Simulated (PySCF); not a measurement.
## Nuclear quadrupole coupling in `CCn1nc(F)cc1C1CC1`

Species: C8H11FN2.
Structure used (GFN2-xTB), in Å, numbered top down from 1:
```
atom  x, y, z in Å
C1     2.4128   -1.2190    0.0451
C2     1.6559   -0.5530    1.1919
N3     0.8707    0.5610    0.7293
N4     1.3764    1.7917    0.8466
C5     0.4850    2.5835    0.2921
F6     0.6692    3.9008    0.2397
C7    -0.6175    1.8818   -0.2004
C8    -0.3284    0.5607    0.1006
C9    -1.1127   -0.6498   -0.1622
C10   -2.6172   -0.5621   -0.1906
C11   -1.8663   -0.7706   -1.4628
H12    3.0644   -0.4939   -0.4353
H13    1.7222   -1.6098   -0.6985
H14    3.0190   -2.0361    0.4262
H15    2.3630   -0.1456    1.9170
H16    1.0052   -1.2722    1.6969
H17   -1.4780    2.2853   -0.6899
H18   -0.6863   -1.5609    0.2370
H19   -3.1783   -1.3876    0.2200
H20   -3.0659    0.4023   -0.0118
H21   -1.9071   -1.7400   -1.9359
H22   -1.7966    0.0529   -2.1560
```

Field gradients from the PBE0/pcSseg-1 density (PySCF, non-relativistic), principal values in atomic units, ordered |Vxx| ≤ |Vyy| ≤ |Vzz|:

```
atom      Vxx      Vyy      Vzz
  N3   0.2471   0.5520  -0.7991
  N4  -0.0006  -0.8909   0.8915
```

Problem. Find the asymmetry η = (Vxx − Vyy)/Vzz and the couplings χ = eQV/h (234.96 MHz × Q in barn × V in au), with Q(14N) = 0.02044 b.

Solution. 
```tsv
atom	environment	nucleus	η	χzz (MHz)	χxx (MHz)	χyy (MHz)
N3	pyrrole-type nitrogen	14N	0.38	-3.838	1.187	2.651
N4	pyridine-type nitrogen	14N	1.00	4.282	-0.003	-4.279
```

At N4 η is above 0.9: Vyy and Vzz are nearly equal in size and opposite in sign, so a small change could swap them and flip the sign of χzz. The tensor is traceless: Vxx + Vyy + Vzz = 0.

Problem. What is Vzz at N4 in SI units (1 au = 9.71736 × 10²¹ V/m²)?

Solution. 0.8915 au = 8.663 × 10²¹ V/m².

Were the hydrogens deuterons (Q(2H) = 0.00286 b), χzz would run from 197 kHz (H15) to 239 kHz (H17).

The structure is a single GFN2-xTB conformer in the gas phase; no vibrational or solvent corrections. GFN2-xTB bond lengths can be off by several hundredths of an ångström, more for odd bonds, and the gradients follow them. With a basis this small, the couplings can be 20 % off.

The run behind these numbers computed NMR shieldings as well. Time: 66 s of wall time; peak memory 1.1 GiB. Hardware: an Intel Xeon Platinum 8488C with one thread, shared host with 192 logical CPUs at a one-minute load of 108.
